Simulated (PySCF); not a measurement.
**A survey of ²⁹Si NMR shifts**

- GFN2-xTB geometry
- PBE0/pcSseg-1 with gauge-including orbitals
- program: PySCF 2.14.0 with density-fitted response routines
- single conformer, no solvent, equivalent nuclei averaged, non-relativistic Hamiltonian

Shieldings were converted by a linear fit to measured shifts: ²⁹Si (scatter 8.9 ppm rms, 25.8 ppm with the 6 outliers that the fit left out vs TMS, solution or neat liquid). A few per cent of atoms miss by over 2 rms, more outside the fitted compound classes.

Q: Give the ²⁹Si shifts of `O=C1[SiH2]O[SiH2][C@H]1S(=O)(=O)O`, `O=C(O)/C=C(/CCF)[SiH2]O`.

A: 
```tsv
compound	environment	δ (ppm)
[O:1]=[C:2]1[SiH2:3][O:4][SiH2:5][C@H:6]1[S:7](=[O:8])(=[O:9])[OH:10]	Si5: silicon bonded to C, O, 2 H, in a 5-membered ring	-21.4
[O:1]=[C:2]1[SiH2:3][O:4][SiH2:5][C@H:6]1[S:7](=[O:8])(=[O:9])[OH:10]	Si3: silicon bonded to C, O, 2 H, in a 5-membered ring	-38.0
O=C(O)/C=C(/CCF)[SiH2]O	silicon bonded to C, O, 2 H	-32.4
```

Q: Order these by ²⁹Si shift, lowest first.
A. C/C(=C/C(=O)O)O[SiH2]CF
B. FC[SiH2]COC(F)(F)F
C. C=C[C@@H](N=C)O[SiH2]C#N

A: C (-60.3 ppm, silicon bonded to C, O, 2 H), B (-46.2 ppm, silicon bonded to 2 C, 2 H), A (-32.4 ppm, silicon bonded to C, O, 2 H).

Run times: 5 timed runs behind this (PBE0/pcSseg-1 NMR shielding; inputs of 15 to 19 atoms) took 35 to 84 s of wall time each (median 44 s), on one thread of various Arm Neoverse and Intel Xeon processors. The hosts were shared with other jobs, which can slow a run.
